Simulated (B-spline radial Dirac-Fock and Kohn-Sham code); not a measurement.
Binding energies of Ac⁺

System: actinium as Ac⁺, [Rn] 7s2; nuclear rms radius 5.6697 fm (A = 227).

The computed values come from a B-spline atomic structure program: multi-electron Dirac-Fock with separately optimised hole states, Breit and Lamb-shift corrections added in first order. Correlation and solid-state effects are left out. Energies are counted from the vacuum level.

All terms are in eV, carry their sign (relaxation lowers the binding energy) and add up to the binding energy; ⟨r⟩ is the mean radius of the orbital in the initial state.

```
subshell  −ε (Koopmans)  relaxation    Breit  self-energy  vacuum polarisation  binding energy  ⟨r⟩ (bohr)
       K       107523.5     -101.38  -427.59      -298.72                71.17        106767.0       0.014
      L1        20017.0      -60.50   -52.01       -47.70                10.89         19867.6       0.059
      L2        19251.9      -66.12   -86.08        -3.38                 1.10         19097.4       0.048
      L3        15998.0      -60.64   -47.14        -4.25                -0.34         15885.6       0.058
      M1         5077.2      -33.82   -10.03       -11.16                 2.52          5024.7       0.154
      M2         4731.2      -35.34   -17.07        -1.04                 0.28          4678.1       0.146
      M3         3980.1      -32.33    -8.63        -1.08                -0.11          3937.9       0.163
      M4         3429.7      -35.92    -7.42         0.77                -0.12          3387.0       0.141
      M5         3276.0      -34.91    -4.82         0.37                -0.11          3236.5       0.146
      N1         1310.9      -15.10    -2.16        -2.90                 0.66          1291.4       0.337
      N2         1155.7      -15.22    -3.83        -0.19                 0.06          1136.5       0.337
      N3          960.8      -13.63    -1.61        -0.20                -0.04           945.3       0.371
      N4          710.8      -13.83    -1.10         0.25                -0.04           696.1       0.370
      N5          674.4      -13.35    -0.49         0.16                -0.04           660.7       0.381
      N6          345.5      -13.96     0.15         0.22                -0.03           331.9       0.375
      N7          336.5      -13.70     0.42         0.18                -0.03           323.3       0.381
      O1          300.5       -5.62    -0.38        -0.65                 0.15           294.0       0.719
      O2          239.6       -5.40    -0.70         0.00                 0.01           233.5       0.753
      O3          196.0       -4.75    -0.21         0.00                -0.02           191.0       0.828
      O4          103.7       -4.15    -0.05         0.09                -0.01           99.57       0.945
      O5          97.21       -3.96     0.05         0.07                -0.01           93.36       0.974
      P1          57.43       -1.44    -0.05        -0.11                 0.03           55.86       1.619
      P2          38.12       -1.36    -0.09         0.02                 0.00           36.69       1.806
      P3          30.56       -1.08    -0.01         0.02                -0.01           29.48       2.026
      Q1          10.70       -0.14     0.00        -0.01                 0.00           10.54       4.110
```

For the deepest level, K (1s), the Breit terms make up -0.400 % of the binding energy, QED -0.213 % and orbital relaxation -0.095 %.

Going to the tabulated ground configuration of the next ion removes an electron from Q1 (7s), computed at 10.54 eV. NIST lists 11.75 ± 0.03 eV as the ionisation energy of this species (semi-empirical), +1.21 eV from the computed value.
